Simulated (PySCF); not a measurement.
The PySCF input:
```python
from pyscf import gto, scf, dft

mol = gto.Mole()
mol.atom = '''
    F    -1.933294   -1.016623   -0.002340
    C    -1.228301    0.027415   -0.008721
    F    -1.885852    1.101864   -0.024776
    I     0.787587   -0.017578    0.005592
'''
mol.basis = '3-21g'
mol.charge = 1
mol.spin = 0
mol.verbose = 4
mol.build()

mf = dft.RKS(mol)
mf.xc = 'm062x'
mf.kernel()
```

Task: What does this run give for the number of basis functions, total energy, HOMO energy, Mulliken (on the basis functions themselves) charges in atom order, HOMO-LUMO gap?

Result: 
The number of basis functions is 58. The total energy is -7126.3659 Eh, the HOMO energy comes out as -16.04 eV and the Mulliken (on the basis functions themselves) charges in atom order is F1 -0.14, C2 0.45, F3 -0.14, I4 0.84. The HOMO-LUMO gap is 7.10 eV.
